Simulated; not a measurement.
F, 9 electrons, occupied as [He] 2s2 2p(up 2.875, down 2.125) (fractional occupations, a model configuration).

All-electron calculation, non-relativistic Kohn-Sham, PBE, spin-polarised, spherical densities, point nucleus. Program: a radial shooting solver on a logarithmic mesh with Libxc functionals.

Energy parts (eV):
| part | energy |
|---|---|
| total | -2711.863 |
| kinetic | 2704.928 |
| electron-nucleus | -6489.717 |
| Hartree | 1350.825 |
| exchange-correlation | -277.899 |

Orbitals (lengths in bohr, moments of r in powers of bohr; <r^-3> diverges for s and p1/2; r(90%) holds 90 % of the orbital's charge):
orbital   occ.  eigenvalue (eV)  r(90%)     <r>  <r^-3>  <1/r>
1s up        1        -662.8471   0.316  0.1766       -  8.611
1s down      1        -662.3152   0.316  0.1765       -  8.616
2s up        1         -30.4128    1.61   1.001       -  1.463
2s down      1         -29.1362    1.63   1.010       -  1.451
2p up    2.875         -11.6915    1.92   1.092   7.889  1.281
2p down  2.125         -10.4705    1.99   1.121   7.643  1.259

The highest occupied level is 2p down at -10.470 eV. Spin moment in Bohr magnetons: 0.75. Virial ratio -V/T = 2.00256. Summed over all electrons, <r^2> = 10.73 bohr^2, which gives a Langevin (diamagnetic) susceptibility term of -8.5 x 10^-6 cm^3/mol. The electron density at the nucleus is 450.1 e/bohr^3.

The run behind this needed 0.08 s of wall time on one thread (processor not recorded).
